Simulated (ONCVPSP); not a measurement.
## Pseudopotential generation for titanium: ONCV, LDA (Perdew-Wang 92), fully relativistic.

| Property | Result |
| --- | --- |
| Element | titanium |
| Generator | ONCVPSP 4.0.1 |
| Type | optimised norm-conserving Vanderbilt (ONCV) |
| Functional | LDA (Perdew-Wang 92) |
| Relativity | fully relativistic |
| Frozen core | [Ne] |
| Valence charge | 12 |
| Reference configuration | 3s2 3p6 3d2 4s1 (charge +1) |
| Partial waves | 3s+4s: rc 1.95 bohr, ncon 4, nbas 8, qcut 6.7 1/bohr, 2 projectors; 3p: rc 1.30 bohr, ncon 4, nbas 8, qcut 10.8 1/bohr, 3 projectors, debl 3.8 Ha; 3d: rc 2.10 bohr, ncon 4, nbas 8, qcut 7 1/bohr, 3 projectors, debl 3.4 Ha; f scattering state at 0.04 Ha: rc 2.05 bohr, ncon 5, nbas 8, qcut 5.8 1/bohr, 2 projectors, debl 2.6 Ha |
| Local potential | polynomial inside 0.90 bohr (lpopt 5, dvloc0 0 Ha) |
| Core correction | none |

Open shells are filled in proportion to 2j + 1.

All-electron outer shells of the reference configuration (LDA (PZ), scalar-relativistic, ld1.x):

```
shell  level (eV)  outermost node (bohr)  outermost maximum (bohr)
   2p     -451.32                      –                      0.22
   3s      -69.63                   0.40                      0.87
   3p      -46.15                   0.37                      0.90
   3d      -11.64                      –                      0.97
   4s      -10.60                   1.24                      2.74
```

Calculated quality:

```json
{
 "Cutoffs needed": "20 Ha and 38 Ha (the cutoffs (Ha) at which the residual kinetic energy of the hardest occupied pseudo-wave falls to 1 and 0.1 mHa per electron) The cutoffs count occupied waves only; projector 3 of the d channel, the hardest unoccupied one, needs 69 Ha at the loose tolerance.",
 "Ghost test": "no bound ghost flagged; GHOST(+) flagged for f7/2 at 126.0 eV, f5/2 at 129.9 eV, s at 149.5 eV, d5/2 at 245.0 eV, d3/2 at 250.8 eV",
 "Largest excitation error": "+158 meV (all-electron minus pseudo) for 3s2 3p6 3d1 4s0, out of 4 test configurations"
}
```

Generation and tests took about 10 s on one core of a shared server CPU.
